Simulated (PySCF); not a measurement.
Compound: C₆H₁₂F (doublet state).
Z-matrix (Å and degrees, GFN2-xTB geometry), rows numbered from 1:
```
C 
C   1  1.4684
C   2  1.5351  1  111.88
F   2  1.4011  1  108.43  3  -116.95
C   2  1.5625  1  113.26  3   126.67
C   5  1.5239  2  112.38  1   -66.66
C   5  1.5272  2  109.95  1    56.90
H   1  1.0707  2  120.04  3   131.82
H   1  1.0703  2  120.09  3   -47.02
H   3  1.0873  2  110.26  1   174.19
H   3  1.0845  2  110.48  1    52.68
H   3  1.0874  2  108.70  1   -66.76
H   5  1.0957  2  106.09  1   174.11
H   6  1.0880  5  109.32  2   179.02
H   6  1.0871  5  110.64  2    60.00
H   6  1.0863  5  111.67  2   -61.43
H   7  1.0869  5  110.46  2    53.13
H   7  1.0877  5  110.07  2   172.93
H   7  1.0880  5  110.33  2   -67.02
```

The hyperfine couplings belong to this conformer and change with its torsions.

Identity: `[CH2][C@](C)(F)C(C)C` [radical].

Computed with UKS B3LYP, pcH-1 on C F H, non-relativistic, mean-field spin-orbit, GIAO (PySCF 2.14.0). One conformer (not necessarily the lowest) at the GFN2-xTB geometry, without solvent, vibrations or thermal averaging. The geometry wasn't refined by DFT: couplings that depend on bond lengths, twists or pyramidal angles can differ widely from those at the functional's own minimum. No stability test was run, so a lower SCF solution isn't excluded.

Largest spin populations (Mulliken): C1 (+1.08) and C2 (-0.07). No atom but C1 exceeds +0.15. The positive populations add up to 1.17 and the negative ones to -0.17, together 2S = 1. The angles at C1 add up to 360.0°, so it is planar; its axial dipolar tensor and the negative couplings of its protons fit spin in a p orbital normal to that plane.

(1) McConnell's relation a(H) = Q·ρ ties the coupling of a proton on a planar π carbon to the spin population of that carbon. What Q do the computed values give?

## Answers

(1) 
```
 H   C    ρ(C)  a(H) (G)  a/ρ (G)
H8  C1  +1.077    -23.18    -21.5
H9  C1  +1.077    -22.55    -20.9
```

These protons share one ρ (within 0.01), so their mean ratio, Q = -21.2 G, is no test of linearity. In every row coupling and population have opposite signs.

Couplings in gauss use g_iso = 2.0026.

The run took 86 s wall (grids of density and orbitals included) on one thread of an Arm Neoverse V2, shared host, and the process peaked at 0.97 GiB of memory.
